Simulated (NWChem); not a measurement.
Species: C$_{2}$H$_{6}$OSe; SMILES OCC[SeH]

```xyz
10

O     -0.8517     2.1274    -0.0926
C      0.4395     1.7627     0.3718
C      0.9925     0.5041    -0.2925
Se    -0.1232    -1.1094     0.0319
H     -0.7731     2.3823    -1.0255
H      1.1594     2.5851     0.2192
H      0.3348     1.6060     1.4488
H      1.9789     0.2611     0.1141
H      1.0976     0.6437    -1.3733
H     -1.3886    -0.3798    -0.2032
```
Atoms are numbered in this order, from 1.

Program: NWChem. Structure relaxed at the B3LYP/6-31G* (spherical d) level.

Problem. Order these by “highest occupied level (eV)”, lowest first: BLYP/def2-TZVP; CAM-B3LYP/def2-TZVP; B3LYP/def2-TZVP; TPSSh/def2-TZVP.

Solution. CAM-B3LYP/def2-TZVP (-7.78), B3LYP/def2-TZVP (-6.23), TPSSh/def2-TZVP (-5.85), BLYP/def2-TZVP (-5.13)
